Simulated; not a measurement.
Compare A (`CC[SiH2]CS`) with its isomer B (`CCC[SiH2]S`).

Program: an electronic-structure code. Geometries: PBE0-D4/def2-TZVP. ΔE: electronic, gas phase. CBS: MP2 limit from def2 TZ/QZ plus the TZ coupled-cluster correction, frozen cores. Functionals use def2-TZVPP. B3LYP here is the variant with VWN-RPA as its local correlation; programs differ in this. One conformer a species, not always the lowest.

Task: Which is lower in electronic energy at CCSD(T)/CBS, and by how much? (An estimate is asked.)

Result: The calculation gave: B, by 78.6 kJ/mol.

Task: Give E(B) − E(A) in kJ/mol with CCSD/def2-TZVPP, PBE0-D4, B2PLYP, B3LYP-D4, B3LYP, MP2/def2-TZVPP, CCSD(T)/def2-TZVPP. (An estimate is asked.)

Result: The calculation gave: CCSD/def2-TZVPP -79.5, PBE0-D4 -78.8, B2PLYP -79.5, B3LYP-D4 -75.7, B3LYP -79.5, MP2/def2-TZVPP -79.9, CCSD(T)/def2-TZVPP -78.3. None reverses the order clearly.

Largest T1 diagnostic: 0.010.

The D4 term adds +3.8 kJ/mol with B3LYP and +2.1 kJ/mol with PBE0; it sums over pairs of atoms, weighted by their polarisabilities, and B3LYP, whose exchange is more repulsive, gets the larger term. In def2-TZVPP, CCSD(T) changes the Hartree–Fock value by +7.4 kJ/mol (the triples alone add +1.2 kJ/mol) and MP2 changes it by +5.8 kJ/mol.

Wall-clock times of runs on species here (15 atoms): PBE0-D4/def2-TZVPP single point (2 runs), 2 to 2.1 s each; PBE0-D4/def2-TZVP relaxation (2 runs), 12 to 13 s each. They ran on one NVIDIA H100 GPU, with 2 threads of AMD EPYC 7R13. The hosts and some GPUs were shared, so the times are rough. The program was a development build.
